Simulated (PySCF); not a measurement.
State search for HAt

Unrestricted PBE0; PySCF, scalar-relativistic core potentials, basis sets H def2-SVPD, At def2-SVPD with ECP60. Outer shells of the fragments: H 1s1; At 5d10 6s2 6p5.

Followed along the bond (rough minima from three points):

```json
{"2Ms+1": "1", "unpaired": "none", "⟨S²⟩ at the start": "0.00", "R at minimum (Å)": "1.71", "Te (eV)": "0.00"}
{"2Ms+1": "3", "unpaired": "σ ↑, π ↑", "⟨S²⟩ at the start": "2.00", "R at minimum (Å)": "none in the scan", "Te (eV)": "≤ 3.75"}
```

Solutions found at the starting distance of 1.745 Å, counted from the lowest of them; the search is not exhaustive and high or unbound solutions are not listed, so other states can lie among these:

| 2Ms+1 | unpaired | term | E (eV) | ⟨S²⟩ | ⟨Lz²⟩ | μ (D) |
| --- | --- | --- | --- | --- | --- | --- |
| 1 | none | ¹Σ⁺ | 0.00 | 0.00 | 0.00 | -0.08 |
| 3 | σ ↑, π ↑ | ³Π | 4.25 | 2.00 | 1.00 | 0.67 |
| 1 | σ ↑, π ↓ | mixed | 4.39 | 1.01 | 1.00 | 0.53 |
| 3 | σ ↑↑ | ³Σ⁺ | 6.43 | 2.00 | 0.00 | -0.39 |
| 3 | π ↑↑ | mixed | 7.65 | 2.00 | 2.00 | 1.02 |
| 3 | π ↑↑ | mixed | 7.85 | 2.00 | 2.00 | 0.43 |

A term symbol is given only where ⟨S²⟩ and ⟨Lz²⟩ are close to those of a pure state; real π, δ and φ orbitals otherwise mix terms. A positive dipole means H(−)At(+).

Spin–orbit coupling is left out, which matters for elements this heavy, above all for dissociation energies. Counting both spins, an empty level lies below a filled one in some of these solutions, because spin and occupation are held.

Time and hardware: the PySCF run behind this (2 atoms in its input) needed 3.5 s of wall time on one thread (processor not recorded).
